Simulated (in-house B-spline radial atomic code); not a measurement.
Spin-orbit splittings of orbital energies (j = l + 1/2 less j = l - 1/2) and ratios of mean radii (lower j over upper j) along the 68-electron series, configuration [Xe] 4f14. Computed with a B-spline radial code for spherical atoms: Dirac-Hartree-Fock, average of the configuration, finite nuclei.

For ions that NIST doesn't list, the configuration is carried over from the isoelectronic series.

```json
{"ion": "Po16+", "Z": "84", "splitting of 4f (eV)": "6.2766", "radius ratio of 4f": "0.98713", "splitting of 4d (eV)": "26.74", "radius ratio of 4d": "0.97482", "splitting of 3d (eV)": "117.28", "radius ratio of 3d": "0.96825"}
{"ion": "At17+", "Z": "85", "splitting of 4f (eV)": "6.8174", "radius ratio of 4f": "0.98701", "splitting of 4d (eV)": "28.583", "radius ratio of 4d": "0.97441", "splitting of 3d (eV)": "124.03", "radius ratio of 3d": "0.96746"}
{"ion": "Rn18+", "Z": "86", "splitting of 4f (eV)": "7.3906", "radius ratio of 4f": "0.98688", "splitting of 4d (eV)": "30.525", "radius ratio of 4d": "0.974", "splitting of 3d (eV)": "131.09", "radius ratio of 3d": "0.96665"}
{"ion": "Fr19+", "Z": "87", "splitting of 4f (eV)": "7.9973", "radius ratio of 4f": "0.98673", "splitting of 4d (eV)": "32.569", "radius ratio of 4d": "0.97357", "splitting of 3d (eV)": "138.44", "radius ratio of 3d": "0.96584"}
{"ion": "Ra20+", "Z": "88", "splitting of 4f (eV)": "8.6388", "radius ratio of 4f": "0.98657", "splitting of 4d (eV)": "34.718", "radius ratio of 4d": "0.97313", "splitting of 3d (eV)": "146.11", "radius ratio of 3d": "0.96502"}
{"ion": "Ac21+", "Z": "89", "splitting of 4f (eV)": "9.3163", "radius ratio of 4f": "0.98639", "splitting of 4d (eV)": "36.975", "radius ratio of 4d": "0.97268", "splitting of 3d (eV)": "154.1", "radius ratio of 3d": "0.96419"}
{"ion": "Th22+", "Z": "90", "splitting of 4f (eV)": "10.031", "radius ratio of 4f": "0.9862", "splitting of 4d (eV)": "39.345", "radius ratio of 4d": "0.97222", "splitting of 3d (eV)": "162.43", "radius ratio of 3d": "0.96335"}
{"ion": "Pa23+", "Z": "91", "splitting of 4f (eV)": "10.785", "radius ratio of 4f": "0.986", "splitting of 4d (eV)": "41.831", "radius ratio of 4d": "0.97175", "splitting of 3d (eV)": "171.1", "radius ratio of 3d": "0.96249"}
{"ion": "U24+", "Z": "92", "splitting of 4f (eV)": "11.578", "radius ratio of 4f": "0.98579", "splitting of 4d (eV)": "44.438", "radius ratio of 4d": "0.97127", "splitting of 3d (eV)": "180.12", "radius ratio of 3d": "0.96163"}
{"ion": "Np25+", "Z": "93", "splitting of 4f (eV)": "12.412", "radius ratio of 4f": "0.98557", "splitting of 4d (eV)": "47.167", "radius ratio of 4d": "0.97079", "splitting of 3d (eV)": "189.5", "radius ratio of 3d": "0.96076"}
{"ion": "Pu26+", "Z": "94", "splitting of 4f (eV)": "13.289", "radius ratio of 4f": "0.98534", "splitting of 4d (eV)": "50.024", "radius ratio of 4d": "0.97029", "splitting of 3d (eV)": "199.26", "radius ratio of 3d": "0.95987"}
{"ion": "Am27+", "Z": "95", "splitting of 4f (eV)": "14.21", "radius ratio of 4f": "0.9851", "splitting of 4d (eV)": "53.013", "radius ratio of 4d": "0.96978", "splitting of 3d (eV)": "209.4", "radius ratio of 3d": "0.95898"}
{"ion": "Cm28+", "Z": "96", "splitting of 4f (eV)": "15.176", "radius ratio of 4f": "0.98486", "splitting of 4d (eV)": "56.137", "radius ratio of 4d": "0.96926", "splitting of 3d (eV)": "219.94", "radius ratio of 3d": "0.95807"}
{"ion": "Bk29+", "Z": "97", "splitting of 4f (eV)": "16.189", "radius ratio of 4f": "0.98461", "splitting of 4d (eV)": "59.401", "radius ratio of 4d": "0.96874", "splitting of 3d (eV)": "230.88", "radius ratio of 3d": "0.95715"}
{"ion": "Cf30+", "Z": "98", "splitting of 4f (eV)": "17.25", "radius ratio of 4f": "0.98435", "splitting of 4d (eV)": "62.81", "radius ratio of 4d": "0.9682", "splitting of 3d (eV)": "242.23", "radius ratio of 3d": "0.95623"}
{"ion": "Es31+", "Z": "99", "splitting of 4f (eV)": "18.36", "radius ratio of 4f": "0.98408", "splitting of 4d (eV)": "66.366", "radius ratio of 4d": "0.96765", "splitting of 3d (eV)": "254.01", "radius ratio of 3d": "0.95529"}
{"ion": "Fm32+", "Z": "100", "splitting of 4f (eV)": "19.522", "radius ratio of 4f": "0.98381", "splitting of 4d (eV)": "70.075", "radius ratio of 4d": "0.9671", "splitting of 3d (eV)": "266.24", "radius ratio of 3d": "0.95434"}
{"ion": "Md33+", "Z": "101", "splitting of 4f (eV)": "20.735", "radius ratio of 4f": "0.98353", "splitting of 4d (eV)": "73.942", "radius ratio of 4d": "0.96654", "splitting of 3d (eV)": "278.91", "radius ratio of 3d": "0.95338"}
{"ion": "No34+", "Z": "102", "splitting of 4f (eV)": "22.003", "radius ratio of 4f": "0.98325", "splitting of 4d (eV)": "77.97", "radius ratio of 4d": "0.96597", "splitting of 3d (eV)": "292.04", "radius ratio of 3d": "0.95241"}
{"ion": "Lr35+", "Z": "103", "splitting of 4f (eV)": "23.327", "radius ratio of 4f": "0.98296", "splitting of 4d (eV)": "82.164", "radius ratio of 4d": "0.96538", "splitting of 3d (eV)": "305.64", "radius ratio of 3d": "0.95143"}
{"ion": "Rf36+", "Z": "104", "splitting of 4f (eV)": "24.707", "radius ratio of 4f": "0.98266", "splitting of 4d (eV)": "86.53", "radius ratio of 4d": "0.96479", "splitting of 3d (eV)": "319.73", "radius ratio of 3d": "0.95043"}
{"ion": "Db37+", "Z": "105", "splitting of 4f (eV)": "26.146", "radius ratio of 4f": "0.98236", "splitting of 4d (eV)": "91.071", "radius ratio of 4d": "0.9642", "splitting of 3d (eV)": "334.32", "radius ratio of 3d": "0.94943"}
{"ion": "Sg38+", "Z": "106", "splitting of 4f (eV)": "27.645", "radius ratio of 4f": "0.98206", "splitting of 4d (eV)": "95.793", "radius ratio of 4d": "0.96359", "splitting of 3d (eV)": "349.42", "radius ratio of 3d": "0.94841"}
{"ion": "Bh39+", "Z": "107", "splitting of 4f (eV)": "29.205", "radius ratio of 4f": "0.98174", "splitting of 4d (eV)": "100.7", "radius ratio of 4d": "0.96297", "splitting of 3d (eV)": "365.04", "radius ratio of 3d": "0.94739"}
{"ion": "Hs40+", "Z": "108", "splitting of 4f (eV)": "30.829", "radius ratio of 4f": "0.98143", "splitting of 4d (eV)": "105.8", "radius ratio of 4d": "0.96235", "splitting of 3d (eV)": "381.19", "radius ratio of 3d": "0.94635"}
{"ion": "Mt41+", "Z": "109", "splitting of 4f (eV)": "32.518", "radius ratio of 4f": "0.98111", "splitting of 4d (eV)": "111.09", "radius ratio of 4d": "0.96171", "splitting of 3d (eV)": "397.9", "radius ratio of 3d": "0.9453"}
```

**Question.** With what power of Z does the column «splitting of 4f (eV)» change over this range?

**Answer.** A fit of the logarithm of its size against log Z from Z = 84 to 109 has slope 6.29. An unscreened hydrogenic electron would give 4 at low Z; screening and relativity both raise the apparent power.

Cost: 26 timed runs behind this needed 0.49 to 2.1 s of wall time each (median 1.1 s), on one thread (processor not recorded).
